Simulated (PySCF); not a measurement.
Molecule: SMILES C=CBr, C2H3Br.

Atoms are numbered as in `[CH2:1]=[CH:2][Br:3]`. Each H is labelled by its parent atom. Ha(C1) is cis to Br3; Hb(C1) is trans to Br3.

Geometry PBE0-D3(BJ)/def2-SVP throughout; GIAO in PySCF 2.14, gas phase, one conformer, non-relativistic; equivalent atoms averaged; functional PBE0.

(1) How do the absolute shieldings σ depend on the basis set? (ppm; last column core-seconds on shared hosts with different chips, so compare them loosely)

(2) Which nucleus moves most, in ppm?

(3) Taking the largest basis, pcSseg-2 (177 functions), as the yardstick, rank the others by their worst heavy-atom deviation.

## Answers

(1) 
```
  basis set  functions     C2     C1     Br3  H(C2)  Hb(C1)  Ha(C1)  core-s
     STO-3G         31  118.0  128.1  2631.8  26.95   27.07   27.22     2.3
   pcSseg-0         49   50.6   57.0  2129.7  26.83   26.70   26.92     1.9
      6-31G         51   73.6   77.4  2239.6  26.26   26.45   26.62     5.2
     6-31G*         66   70.1   74.8  2209.7  25.75   26.28   26.28     6.2
    cc-pVDZ         70   65.4   74.1  2179.2  25.02   25.55   25.55       7
   def2-SVP         75   63.4   72.0  2147.4  25.20   25.68   25.68     6.5
   pcSseg-1         90   46.2   53.6  2066.8  24.87   25.38   25.30     4.3
aug-cc-pVDZ        109   62.9   73.6  2182.0  24.66   25.50   25.44       5
  def2-TZVP        128   48.4   58.2  2116.3  24.79   25.67   25.62      12
    cc-pVTZ        145   50.6   59.3  2135.1  24.69   25.48   25.45     7.5
   pcSseg-2        177   41.4   51.2  2077.0  24.53   25.41   25.31      14
```

(2) Br3 (bromine bonded to C): from 2066.8 ppm with pcSseg-1 to 2631.8 ppm with STO-3G. The smallest spread is 1.69 ppm, at Hb(C1). Proton shifts span only some 12 ppm, so a few tenths of a ppm matter as much there as several ppm in carbon.

(3) pcSseg-1 10.1 ppm (90 functions), def2-TZVP 39.4 ppm (128 functions), pcSseg-0 52.7 ppm (49 functions), cc-pVTZ 58.2 ppm (145 functions), def2-SVP 70.4 ppm (75 functions), cc-pVDZ 102.2 ppm (70 functions), aug-cc-pVDZ 105.0 ppm (109 functions), 6-31G* 132.7 ppm (66 functions), 6-31G 162.7 ppm (51 functions), STO-3G 554.8 ppm (31 functions).

Relativistic effects, spin–orbit coupling among them, are left out; they matter for Br and for the light atoms bonded to it.

A small basis that lands close on one nucleus may do so by chance; judge by the trend and by all nuclei.

Hardware for the timed runs behind this: one thread of Arm Neoverse N1 or Arm Neoverse V2 (where recorded). Some machines were shared with other jobs.
